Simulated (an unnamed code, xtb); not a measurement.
Reaction R1 → P1, each structure at its B3LYP-D3(BJ)/def2-TZVP stationary point, reached from a drawn start; harmonic modes at that level show minima.
R1, BH7O2Si (SMILES BO[SiH3].O) (charge 0, multiplicity 1, Z-matrix in Å and degrees):
```
O
B 1 1.4006
H 2 1.1962 1 116.28
H 2 1.2034 3 119.44 1 -152.08
Si 1 1.6409 2 128.43 3 -163.68
H 5 1.4783 1 108.10 2 -178.58
H 5 1.4810 6 109.92 1 122.38
H 5 1.4902 6 108.60 7 118.19
O 2 1.9195 3 96.18 4 -100.75
H 9 0.9665 2 108.31 3 177.36
H 9 0.9668 10 106.42 2 -112.97
```
P1, BH7O2Si (SMILES BO.O[SiH3]) (charge 0, multiplicity 1):
```
atom    x (Å)    y (Å)    z (Å)
----  -------  -------  -------
Si    -1.5778   1.4810  -0.7578
O     -0.2443   0.5140  -0.5092
H     -2.2323   1.1478  -2.0435
H     -1.1912   2.9102  -0.7725
H     -2.4754   1.1941   0.3753
H      0.4783   0.5439  -1.1426
O      0.5919  -1.3642   1.4033
B      1.7996  -1.7834   0.9940
H      0.1959  -0.7006   0.8100
H      2.2888  -1.3441  -0.0140
H      2.3668  -2.5989   1.6569
```

P less R. No zero-point or thermal terms. One arrangement of each flexible species, with no search for the lowest. No counterpoise correction.

Cores are frozen in the correlated methods. CBS(a, b) extrapolates the correlation energy as X⁻³ and adds the Hartree–Fock energy of set b.

The values were computed with the unnamed code with Gaussian orbitals; xtb for the GFN methods. No computed number here is a measurement.

Question: Give the reaction energy at the level HF/aug-cc-pV(Q+d)Z.

Answer: -6.2 kcal/mol

Question: What is the computed reaction energy (GFN1-xTB)?

Answer: -3.4 kcal/mol

Question: Predict the reaction energy from MP2/CBS(aug-cc-pV(T+d)Z, aug-cc-pV(Q+d)Z) + ΔCCSD(T)/aug-cc-pV(T+d)Z.

Answer: -2.5 kcal/mol
